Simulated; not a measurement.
A short molecular-dynamics run on C5H5NO, SMILES `Oc1cccnc1`.

```yaml
crystal:
  periodic: [false, false, false]
  atoms:
    - {symbol: O, position_ang: [-0.238577, -1.750993, 1.563930]}
    - {symbol: C, position_ang: [-0.113044, -0.784990, 0.625317]}
    - {symbol: C, position_ang: [0.269703, 0.487014, 1.023816]}
    - {symbol: C, position_ang: [0.394030, 1.464313, 0.054217]}
    - {symbol: C, position_ang: [0.134085, 1.141484, -1.270431]}
    - {symbol: N, position_ang: [-0.232364, -0.074516, -1.655492]}
    - {symbol: C, position_ang: [-0.351602, -1.011052, -0.727163]}
    - {symbol: H, position_ang: [-0.507722, -2.572933, 1.142759]}
    - {symbol: H, position_ang: [0.461038, 0.687540, 2.071250]}
    - {symbol: H, position_ang: [0.690749, 2.471248, 0.322588]}
    - {symbol: H, position_ang: [0.224251, 1.890168, -2.051287]}
    - {symbol: H, position_ang: [-0.653648, -2.002581, -1.065403]}
basis:
  gaussian: {orbitals: "6-31G*"}
hamiltonian: {xc: {name: revPBE}}
md: {timestep: 1 fs, n_steps: 20, ensemble: nve, temperature: 1500, initial_velocities: maxwell_boltzmann, seed: 755}
```

```sh
$ dft run in.yaml --threads 4 --pin off --events-out ev --progress --plain --max-ram 10444MiB
```

| step | time (fs) | potential energy (eV) | kinetic (eV) | T (K) | conserved (eV) |
| --- | --- | --- | --- | --- | --- |
| 0 | 0.0 | -8800.4513 | 1.9389 | 1500 | -8798.5124 |
| 1 | 1.0 | -8800.2322 | 1.7398 | 1346 | -8798.4924 |
| 2 | 2.0 | -8799.8990 | 1.4253 | 1103 | -8798.4737 |
| 3 | 3.0 | -8799.7029 | 1.2162 | 941 | -8798.4867 |
| 4 | 4.0 | -8799.4994 | 1.0110 | 782 | -8798.4883 |
| 5 | 5.0 | -8799.2440 | 0.7645 | 591 | -8798.4796 |
| 6 | 6.0 | -8799.0473 | 0.5707 | 442 | -8798.4766 |
| 7 | 7.0 | -8798.9595 | 0.4815 | 372 | -8798.4780 |
| 8 | 8.0 | -8798.9718 | 0.4941 | 382 | -8798.4777 |
| 9 | 9.0 | -8799.0897 | 0.6100 | 472 | -8798.4797 |
| 10 | 10.0 | -8799.2871 | 0.8020 | 620 | -8798.4852 |
| 11 | 11.0 | -8799.4860 | 0.9936 | 769 | -8798.4924 |
| 12 | 12.0 | -8799.5887 | 1.0978 | 849 | -8798.4909 |
| 13 | 13.0 | -8799.6104 | 1.1253 | 871 | -8798.4851 |
| 14 | 14.0 | -8799.6172 | 1.1291 | 874 | -8798.4880 |
| 15 | 15.0 | -8799.5856 | 1.1007 | 852 | -8798.4849 |
| 16 | 16.0 | -8799.5525 | 1.0708 | 828 | -8798.4817 |
| 17 | 17.0 | -8799.5545 | 1.0686 | 827 | -8798.4860 |
| 18 | 18.0 | -8799.5341 | 1.0438 | 808 | -8798.4903 |
| 19 | 19.0 | -8799.4520 | 0.9722 | 752 | -8798.4798 |
| 20 | 20.0 | -8799.4644 | 0.9926 | 768 | -8798.4717 |

Velocities are drawn at the set temperature; a run this short doesn't reach equilibrium.

Frames (Å, forces in eV/Å):

```xyz
12
time=0.0 fs
O    -0.239   -1.751    1.564    0.174    0.078    1.157
C    -0.113   -0.785    0.625   -0.073   -0.326    0.089
C     0.270    0.487    1.024    0.146    0.250    0.608
C     0.394    1.464    0.054    0.173    0.588    0.152
C     0.134    1.141   -1.270    0.112    0.571   -0.267
N    -0.232   -0.075   -1.655   -0.248   -0.313   -1.257
C    -0.352   -1.011   -0.727   -0.147   -0.516   -0.101
H    -0.508   -2.573    1.143   -0.239   -0.701   -0.427
H     0.461    0.688    2.071    0.071    0.073    0.387
H     0.691    2.471    0.323    0.118    0.395    0.121
H     0.224    1.890   -2.051    0.036    0.304   -0.320
H    -0.654   -2.003   -1.065   -0.123   -0.402   -0.142
12
time=1.0 fs
O    -0.240   -1.759    1.563    0.940    2.486    1.791
C    -0.112   -0.772    0.621   -0.237   -1.197    0.578
C     0.258    0.495    1.026   -0.054   -0.509   -1.429
C     0.409    1.465    0.049    0.073    1.374    1.184
C     0.137    1.144   -1.262   -0.155    0.175   -1.186
N    -0.243   -0.086   -1.660    0.174    0.694   -1.034
C    -0.342   -1.004   -0.725   -0.756   -2.115   -0.634
H    -0.511   -2.563    1.193   -0.839   -2.364   -1.458
H     0.493    0.615    2.023    0.451    0.695    2.492
H     0.643    2.489    0.402    0.122   -0.261   -0.508
H     0.216    1.876   -2.066    0.044    0.287   -0.112
H    -0.655   -2.037   -1.073    0.236    0.734    0.317
12
time=2.0 fs
O    -0.241   -1.765    1.563    1.216    3.293    1.718
C    -0.111   -0.760    0.617   -0.438   -1.997    0.925
C     0.247    0.502    1.027   -0.112   -0.883   -2.280
C     0.423    1.468    0.044   -0.101    2.086    2.168
C     0.140    1.147   -1.255   -0.411   -0.094   -2.067
N    -0.254   -0.097   -1.665    0.554    1.532   -0.823
C    -0.332   -0.999   -0.724   -1.194   -3.171   -1.004
H    -0.523   -2.577    1.229   -0.956   -2.523   -1.687
H     0.530    0.548    1.998    0.724    0.964    3.448
H     0.596    2.505    0.477    0.214   -0.842   -1.149
H     0.208    1.865   -2.081    0.047    0.218    0.149
H    -0.655   -2.064   -1.078    0.457    1.416    0.603
12
time=3.0 fs
O    -0.242   -1.769    1.565    0.816    2.119    1.006
C    -0.110   -0.750    0.613   -0.643   -2.671    1.116
C     0.235    0.509    1.026    0.427   -1.045   -1.060
C     0.438    1.472    0.041   -0.372    2.479    2.851
C     0.142    1.150   -1.250   -0.628   -0.286   -2.739
N    -0.264   -0.107   -1.671    0.879    2.185   -0.622
C    -0.324   -0.997   -0.724   -1.460   -3.686   -1.195
H    -0.544   -2.614    1.248   -0.418   -0.847   -1.170
H     0.574    0.491    2.006    0.408    1.064    2.372
H     0.551    2.512    0.540    0.391   -1.139   -1.660
H     0.200    1.856   -2.095    0.053    0.157    0.382
H    -0.650   -2.077   -1.078    0.546    1.671    0.719
12
time=4.0 fs
O    -0.241   -1.772    1.566    0.250    0.553    0.314
C    -0.109   -0.742    0.611   -0.804   -3.163    1.202
C     0.223    0.515    1.024    1.346   -1.243    0.931
C     0.452    1.477    0.040   -0.715    2.469    3.122
C     0.144    1.153   -1.247   -0.785   -0.448   -3.070
N    -0.273   -0.116   -1.677    1.151    2.658   -0.418
C    -0.317   -0.997   -0.725   -1.564   -3.702   -1.209
H    -0.568   -2.659    1.257    0.251    1.069   -0.599
H     0.621    0.444    2.037   -0.316    1.232    0.494
H     0.510    2.508    0.588    0.604   -1.119   -1.967
H     0.193    1.849   -2.105    0.062    0.144    0.519
H    -0.639   -2.074   -1.070    0.518    1.549    0.682
12
time=5.0 fs
O    -0.241   -1.774    1.568   -0.125   -0.411   -0.103
C    -0.110   -0.736    0.609   -0.894   -3.446    1.221
C     0.213    0.520    1.023    2.166   -1.434    2.368
C     0.465    1.485    0.042   -1.103    2.034    2.969
C     0.145    1.156   -1.246   -0.873   -0.607   -3.005
N    -0.282   -0.123   -1.684    1.373    2.962   -0.199
C    -0.311   -1.001   -0.726   -1.502   -3.194   -1.038
H    -0.591   -2.694    1.260    0.694    2.251   -0.266
H     0.665    0.409    2.073   -0.985    1.412   -0.928
H     0.474    2.494    0.617    0.809   -0.794   -2.038
H     0.186    1.842   -2.110    0.073    0.198    0.526
H    -0.624   -2.057   -1.056    0.369    1.029    0.491
12
time=6.0 fs
O    -0.241   -1.777    1.570   -0.270   -0.704   -0.298
C    -0.111   -0.733    0.609   -0.911   -3.523    1.187
C     0.205    0.524    1.024    2.715   -1.535    3.020
C     0.478    1.495    0.046   -1.504    1.155    2.413
C     0.146    1.158   -1.248   -0.895   -0.771   -2.577
N    -0.290   -0.127   -1.691    1.549    3.108    0.042
C    -0.306   -1.007   -0.729   -1.265   -2.100   -0.678
H    -0.606   -2.708    1.260    0.869    2.653   -0.137
H     0.700    0.387    2.100   -1.420    1.516   -1.670
H     0.447    2.472    0.626    0.967   -0.160   -1.842
H     0.181    1.838   -2.111    0.083    0.311    0.406
H    -0.606   -2.030   -1.037    0.082    0.050    0.134
12
time=7.0 fs
O    -0.241   -1.780    1.572   -0.196   -0.411   -0.320
C    -0.113   -0.733    0.609   -0.865   -3.411    1.110
C     0.198    0.526    1.027    3.021   -1.528    3.077
C     0.489    1.505    0.053   -1.874   -0.162    1.503
C     0.146    1.159   -1.251   -0.861   -0.925   -1.900
N    -0.297   -0.130   -1.697    1.679    3.106    0.305
C    -0.303   -1.015   -0.732   -0.886   -0.511   -0.185
H    -0.614   -2.696    1.259    0.794    2.378   -0.175
H     0.722    0.380    2.111   -1.636    1.531   -1.903
H     0.429    2.449    0.618    1.047    0.783   -1.369
H     0.175    1.837   -2.107    0.088    0.452    0.200
H    -0.586   -2.002   -1.017   -0.311   -1.303   -0.344
12
time=8.0 fs
O    -0.241   -1.784    1.574    0.144    0.521   -0.138
C    -0.115   -0.736    0.610   -0.763   -3.130    1.016
C     0.194    0.528    1.033    3.112   -1.407    2.682
C     0.499    1.515    0.060   -2.176   -1.745    0.407
C     0.145    1.159   -1.257   -0.786   -1.025   -1.136
N    -0.302   -0.130   -1.704    1.765    2.976    0.578
C    -0.300   -1.023   -0.735   -0.536    1.002    0.249
H    -0.614   -2.662    1.256    0.421    1.382   -0.416
H     0.728    0.388    2.104   -1.657    1.463   -1.743
H     0.420    2.433    0.596    1.036    1.882   -0.717
H     0.171    1.840   -2.101    0.086    0.566   -0.016
H    -0.570   -1.987   -1.000   -0.648   -2.485   -0.767
12
time=9.0 fs
O    -0.241   -1.787    1.575    0.790    2.091    0.317
C    -0.118   -0.741    0.612   -0.609   -2.695    0.927
C     0.193    0.528    1.041    2.952   -1.164    1.815
C     0.508    1.524    0.068   -2.426   -3.074   -0.514
C     0.144    1.159   -1.263   -0.683   -1.017   -0.454
N    -0.306   -0.129   -1.710    1.806    2.743    0.844
C    -0.297   -1.030   -0.738   -0.457    1.536    0.379
H    -0.609   -2.614    1.250   -0.290   -0.335   -0.923
H     0.718    0.409    2.080   -1.450    1.310   -1.150
H     0.422    2.435    0.568    0.981    2.648   -0.193
H     0.168    1.848   -2.096    0.077    0.590   -0.155
H    -0.559   -1.995   -0.990   -0.691   -2.633   -0.894
12
time=10.0 fs
O    -0.240   -1.789    1.577    1.473    3.586    0.878
C    -0.122   -0.748    0.615   -0.404   -2.124    0.838
C     0.194    0.527    1.051    2.444   -0.815    0.331
C     0.514    1.531    0.075   -2.670   -3.474   -0.913
C     0.142    1.158   -1.269   -0.564   -0.868    0.040
N    -0.310   -0.125   -1.715    1.801    2.431    1.089
C    -0.295   -1.036   -0.740   -0.677    0.896    0.185
H    -0.608   -2.569    1.234   -1.070   -2.077   -1.505
H     0.694    0.443    2.045   -0.932    1.078    0.031
H     0.433    2.463    0.538    0.956    2.459   -0.117
H     0.165    1.862   -2.092    0.060    0.483   -0.159
H    -0.556   -2.029   -0.989   -0.417   -1.575   -0.698
12
time=11.0 fs
O    -0.239   -1.788    1.579    1.472    3.509    0.910
C    -0.126   -0.757    0.619   -0.154   -1.456    0.723
C     0.197    0.526    1.060    1.583   -0.445   -1.778
C     0.518    1.534    0.082   -2.877   -2.850   -0.878
C     0.139    1.156   -1.276   -0.433   -0.591    0.341
N    -0.311   -0.120   -1.720    1.752    2.056    1.305
C    -0.293   -1.042   -0.743   -0.967   -0.139   -0.110
H    -0.617   -2.544    1.204   -1.196   -2.354   -1.495
H     0.661    0.488    2.010   -0.118    0.830    1.813
H     0.453    2.514    0.507    0.953    1.277   -0.403
H     0.163    1.881   -2.090    0.039    0.253   -0.042
H    -0.556   -2.078   -0.995   -0.054   -0.089   -0.386
12
time=12.0 fs
O    -0.237   -1.786    1.582    0.604    1.743    0.135
C    -0.130   -0.768    0.623    0.123   -0.753    0.560
C     0.201    0.524    1.068    0.774   -0.185   -3.729
C     0.520    1.536    0.088   -2.953   -1.797   -0.807
C     0.137    1.154   -1.282   -0.292   -0.245    0.522
N    -0.312   -0.113   -1.724    1.663    1.630    1.480
C    -0.293   -1.047   -0.745   -1.141   -0.862   -0.320
H    -0.637   -2.542    1.160   -0.476   -1.024   -0.608
H     0.627    0.540    1.993    0.584    0.676    3.442
H     0.482    2.577    0.472    0.885   -0.257   -0.677
H     0.162    1.902   -2.088    0.016   -0.038    0.129
H    -0.557   -2.127   -1.004    0.214    1.113   -0.127
12
time=13.0 fs
O    -0.234   -1.782    1.585   -0.426   -0.197   -0.823
C    -0.134   -0.779    0.627    0.396   -0.074    0.329
C     0.206    0.522    1.074    0.676    0.034   -3.991
C     0.519    1.536    0.093   -2.861   -0.886   -0.937
C     0.134    1.152   -1.288   -0.146    0.097    0.674
N    -0.312   -0.105   -1.727    1.538    1.169    1.603
C    -0.293   -1.054   -0.748   -1.167   -1.101   -0.389
H    -0.662   -2.550    1.110    0.399    0.443    0.515
H     0.598    0.599    2.008    0.528    0.539    3.439
H     0.520    2.638    0.430    0.719   -1.543   -0.729
H     0.160    1.923   -2.084   -0.006   -0.313    0.273
H    -0.555   -2.166   -1.015    0.350    1.831    0.034
12
time=14.0 fs
O    -0.232   -1.779    1.587   -1.146   -1.487   -1.453
C    -0.137   -0.789    0.632    0.640    0.566    0.022
C     0.211    0.520    1.076    1.176    0.462   -2.405
C     0.517    1.535    0.097   -2.633   -0.314   -1.246
C     0.130    1.149   -1.293   -0.002    0.373    0.867
N    -0.310   -0.097   -1.728    1.383    0.688    1.659
C    -0.294   -1.061   -0.751   -1.076   -0.936   -0.325
H    -0.683   -2.553    1.065    0.967    1.253    1.347
H     0.575    0.663    2.057   -0.148    0.158    1.667
H     0.565    2.684    0.382    0.485   -2.368   -0.569
H     0.158    1.941   -2.079   -0.025   -0.507    0.333
H    -0.551   -2.188   -1.025    0.378    2.112    0.103
12
time=15.0 fs
O    -0.230   -1.777    1.589   -1.510   -2.144   -1.671
C    -0.140   -0.800    0.637    0.848    1.195   -0.348
C     0.217    0.519    1.076    1.565    1.030   -0.484
C     0.512    1.534    0.101   -2.321   -0.078   -1.629
C     0.127    1.147   -1.298    0.129    0.546    1.131
N    -0.308   -0.088   -1.729    1.201    0.194    1.644
C    -0.295   -1.069   -0.754   -0.896   -0.446   -0.141
H    -0.694   -2.545    1.032    1.188    1.433    1.797
H     0.550    0.728    2.121   -0.721   -0.419   -0.391
H     0.614    2.707    0.328    0.233   -2.740   -0.279
H     0.157    1.954   -2.070   -0.037   -0.582    0.288
H    -0.543   -2.189   -1.034    0.321    2.010    0.083
12
time=16.0 fs
O    -0.229   -1.776    1.589   -1.558   -2.290   -1.509
C    -0.143   -0.809    0.642    1.023    1.826   -0.746
C     0.225    0.518    1.076    1.572    1.487    0.809
C     0.505    1.533    0.103   -1.977   -0.150   -2.001
C     0.124    1.145   -1.301    0.240    0.607    1.465
N    -0.304   -0.079   -1.728    0.998   -0.303    1.563
C    -0.298   -1.077   -0.758   -0.635    0.377    0.160
H    -0.695   -2.522    1.017    1.103    1.115    1.884
H     0.518    0.790    2.182   -0.915   -0.952   -1.804
H     0.665    2.704    0.271    0.006   -2.696    0.077
H     0.154    1.961   -2.058   -0.042   -0.530    0.140
H    -0.531   -2.171   -1.043    0.185    1.507   -0.039
12
time=17.0 fs
O    -0.229   -1.776    1.589   -1.257   -1.888   -0.933
C    -0.144   -0.817    0.646    1.165    2.427   -1.123
C     0.234    0.519    1.076    1.297    1.719    1.427
C     0.496    1.531    0.103   -1.655   -0.549   -2.318
C     0.121    1.144   -1.304    0.326    0.572    1.830
N    -0.300   -0.070   -1.727    0.778   -0.794    1.433
C    -0.301   -1.085   -0.761   -0.292    1.589    0.580
H    -0.684   -2.489    1.020    0.685    0.298    1.544
H     0.478    0.842    2.225   -0.828   -1.331   -2.533
H     0.717    2.675    0.215   -0.145   -2.224    0.455
H     0.152    1.964   -2.045   -0.038   -0.368   -0.080
H    -0.518   -2.139   -1.052   -0.035    0.549   -0.282
12
time=18.0 fs
O    -0.230   -1.777    1.588   -0.538   -0.821    0.118
C    -0.145   -0.824    0.649    1.262    2.921   -1.424
C     0.243    0.521    1.078    0.866    1.725    1.565
C     0.487    1.530    0.102   -1.425   -1.314   -2.540
C     0.119    1.144   -1.305    0.384    0.492    2.159
N    -0.296   -0.061   -1.724    0.548   -1.270    1.274
C    -0.304   -1.091   -0.764    0.104    3.104    1.088
H    -0.668   -2.454    1.038   -0.125   -1.077    0.675
H     0.429    0.882    2.245   -0.592   -1.551   -2.773
H     0.767    2.625    0.163   -0.152   -1.289    0.808
H     0.149    1.962   -2.032   -0.024   -0.149   -0.322
H    -0.506   -2.101   -1.063   -0.309   -0.771   -0.629
12
time=19.0 fs
O    -0.231   -1.779    1.587    0.419    0.647    1.390
C    -0.145   -0.827    0.651    1.293    3.213   -1.602
C     0.254    0.524    1.080    0.350    1.508    1.328
C     0.476    1.527    0.099   -1.348   -2.356   -2.621
C     0.117    1.143   -1.304    0.413    0.443    2.360
N    -0.291   -0.054   -1.721    0.318   -1.712    1.103
C    -0.308   -1.095   -0.766    0.444    4.403    1.525
H    -0.652   -2.428    1.062   -1.122   -2.674   -0.498
H     0.375    0.907    2.237   -0.279   -1.615   -2.617
H     0.816    2.563    0.120    0.048    0.026    1.077
H     0.146    1.960   -2.023   -0.003    0.050   -0.511
H    -0.496   -2.071   -1.081   -0.531   -1.933   -0.934
12
time=20.0 fs
O    -0.232   -1.780    1.587    0.855    1.362    1.938
C    -0.143   -0.828    0.651    1.241    3.234   -1.638
C     0.265    0.528    1.084   -0.211    1.031    0.667
C     0.464    1.522    0.093   -1.352   -3.241   -2.525
C     0.115    1.143   -1.301    0.411    0.494    2.339
N    -0.286   -0.047   -1.716    0.096   -2.092    0.932
C    -0.311   -1.096   -0.767    0.576    4.684    1.593
H    -0.647   -2.428    1.082   -1.533   -3.295   -1.031
H     0.319    0.916    2.205    0.064   -1.485   -2.004
H     0.865    2.501    0.086    0.384    1.300    1.222
H     0.142    1.958   -2.019    0.024    0.148   -0.577
H    -0.491   -2.059   -1.107   -0.555   -2.141   -0.917
```

It took 31 s on 4 threads of an Intel Xeon on a shared host, with 0.63 GiB of host memory at the peak.
